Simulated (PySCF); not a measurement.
Highest occupied level (eV) of eight halogen compounds: PBE beside ωB97X, computed with PySCF for isolated molecules in the bases named; differences from unrounded values. The eight are the first of their class met in an unordered collection, after screening for sound electronic states; none was chosen by its value. Each molecule has one DFT geometry for both levels.

| molecule | basis | ωB97X |
|---|---|---|
| C5H3Br, SMILES C=C=C(C#C)Br | def2-TZVP | -9.28 |
| 2-bromoprop-1-ene (C₃H₅Br), SMILES C=C(C)Br | def2-TZVP | -9.53 |
| (E)-2-chlorobut-2-ene (C4H7Cl), SMILES C/C=C(/Cl)C | def2-TZVP | -9.20 |
| 1-chloro-1-fluorocyclobutane (C₄H₆ClF), SMILES FC1(CCC1)Cl | def2-TZVP | -10.88 |
| C5H5Cl, SMILES CC#CC(=C)Cl | def2-TZVP | -9.12 |
| dibromo(difluoro)methane (CBr2F2), SMILES FC(F)(Br)Br | def2-TZVP | -10.97 |
| Se(F)(Et) (C₂H₅FSe), SMILES CC[Se]F | def2-TZVP | -8.89 |
| (3R)-1-fluoro-3-methylcyclobutene (C₅H₇F), SMILES C1(F)C[C@H](C=1)C | def2-TZVP | -9.39 |

Task: Estimate the PBE values and say how PBE differs from ωB97X over the set. (An estimate is asked for; the answer gives what the named calculation found.)

Result: 
```json
[
 {"molecule": "C5H3Br, SMILES C=C=C(C#C)Br", "PBE": "-6.01", "difference": "3.27"},
 {"molecule": "2-bromoprop-1-ene (C₃H₅Br), SMILES C=C(C)Br", "PBE": "-6.09", "difference": "3.44"},
 {"molecule": "(E)-2-chlorobut-2-ene (C4H7Cl), SMILES C/C=C(/Cl)C", "PBE": "-5.75", "difference": "3.46"},
 {"molecule": "1-chloro-1-fluorocyclobutane (C₄H₆ClF), SMILES FC1(CCC1)Cl", "PBE": "-6.99", "difference": "3.89"},
 {"molecule": "C5H5Cl, SMILES CC#CC(=C)Cl", "PBE": "-5.85", "difference": "3.28"},
 {"molecule": "dibromo(difluoro)methane (CBr2F2), SMILES FC(F)(Br)Br", "PBE": "-7.27", "difference": "3.70"},
 {"molecule": "Se(F)(Et) (C₂H₅FSe), SMILES CC[Se]F", "PBE": "-5.26", "difference": "3.63"},
 {"molecule": "(3R)-1-fluoro-3-methylcyclobutene (C₅H₇F), SMILES C1(F)C[C@H](C=1)C", "PBE": "-5.87", "difference": "3.52"}
]
```
PBE lies below ωB97X in 0 and above it in 8 of the eight; the mean signed difference is 3.52 and the largest 3.89 eV.
